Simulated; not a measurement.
C2H10Al2O4, quintet, geometry from GFN2-xTB of the parent state (such geometries of metal compounds can be far from the true shape) (a higher spin typed on purpose: for a closed-shell molecule this is an excited state); MP2/6-31G* run with an electronic-structure code.

The input:
Input:
```yaml
crystal:
  periodic: [false, false, false]
  atoms:
    - {symbol: Al, position_ang: [1.27861664, -0.10478913, -0.00879224]}
    - {symbol: Al, position_ang: [-1.27847983, 0.10484609, 0.02037651]}
    - {symbol: C, position_ang: [-0.03670196, 1.75562341, -0.31964601]}
    - {symbol: H, position_ang: [0.98916116, 1.90607584, 0.06485734]}
    - {symbol: H, position_ang: [-0.64017985, 2.51850419, 0.18371512]}
    - {symbol: H, position_ang: [-0.01312590, 2.02294181, -1.37683142]}
    - {symbol: O, position_ang: [1.80905857, -0.01905133, 1.54985466]}
    - {symbol: H, position_ang: [2.01234836, -0.03476708, 2.47020330]}
    - {symbol: O, position_ang: [2.29792983, 0.02830284, -1.29494058]}
    - {symbol: H, position_ang: [2.83484455, 0.05258999, -2.06927220]}
    - {symbol: C, position_ang: [0.02934674, -1.75868539, -0.30314788]}
    - {symbol: H, position_ang: [-0.98713227, -1.90523122, 0.10693582]}
    - {symbol: H, position_ang: [0.64463238, -2.51665061, 0.19329687]}
    - {symbol: H, position_ang: [-0.01915844, -2.03638178, -1.35680243]}
    - {symbol: O, position_ang: [-1.77195451, 0.03449775, 1.59188330]}
    - {symbol: H, position_ang: [-1.95345427, 0.05928468, 2.51657720]}
    - {symbol: O, position_ang: [-2.32786724, -0.04076578, -1.23997014]}
    - {symbol: H, position_ang: [-2.88291617, -0.07260220, -2.00112969]}
basis:
  gaussian:
    orbitals: 6-31G*
magnetization: {spin_polarized: true, initial_magnetization: 4}
correlation: {method: mp2}
```

What the program printed (banner, timings and long lists left out):

```
Functional definition: HF
1434 factors; integrals over basis functions are off by at most 6.0e-4 eV
mean field evaluation 1: about -23509.4099 eV, gradient 4.9e1 eV
mean field evaluation 2: about -23509.4381 eV, gradient 4.9e1 eV
mean field evaluation 4: about -23519.6705 eV, gradient 5.4e0 eV
mean field evaluation 8: about -23521.6117 eV, gradient 9.3e-1 eV
mean field evaluation 16: about -23521.7055 eV, gradient 2.0e-3 eV
mean field evaluation 32: about -23521.7055 eV, gradient 5.6e-4 eV
mean field evaluation 64: about -23521.9356 eV, gradient 7.9e-1 eV
mean field evaluation 96: about -23521.7763 eV, gradient 5.5e-1 eV
mean field evaluation 128: about -23522.2859 eV, gradient 5.9e-2 eV
mean field evaluation 160: about -23521.7033 eV, gradient 2.6e-1 eV
mean field evaluation 192: about -23522.2821 eV, gradient 2.3e-1 eV
mean field evaluation 224: about -23521.7055 eV, gradient 4.3e-4 eV
mean field -23522.28679468 eV, -864.4280957260 hartree, gradient 2.3e-6 eV, S^2 6.014039; 15 other end points of the search recorded, 0 dependent functions left out
16 core orbitals not correlated
reference -23522.28679468 eV, -864.4280957260 hartree; 26, 22 occupied and 106, 110 virtual orbitals, 1434 factors
second order -29.48368433 eV of doubles, -0.00000000 eV of singles
Total energy: -23551.77047902 eV, -865.5116011404 hartree
```
